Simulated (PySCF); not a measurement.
# Electron correlation in At³⁺ (astatine, charge +3)

[Xe] 4f14 5d10 6s2 6p2, high-spin 3P determinant. Calculation: PySCF 2.14, in aug-cc-pVTZ-DK3 (9s8p6d3f, 84 functions); scalar relativity by spin-free X2C-1e. Frozen: [Xe] 4f14 5d10; 4 electrons correlated.

MP2 pair energies summed by pair of shells (mhartree):

```json
{"pair": "6s-6p", "energy": "-24.84", "share (%)": "62.8"}
{"pair": "6s-6s", "energy": "-10.73", "share (%)": "27.2"}
{"pair": "6p-6p", "energy": "-3.96", "share (%)": "10.0"}
```

Total MP2 correlation energy: -39.53 mhartree.

Same-spin part -6.97 and opposite-spin part -32.57 mhartree; SCS-MP2 scales them by 1/3 and 6/5 to -41.40 mhartree.

Spin-orbit coupling is strong in this species, so the high-spin LS determinant is a model state.
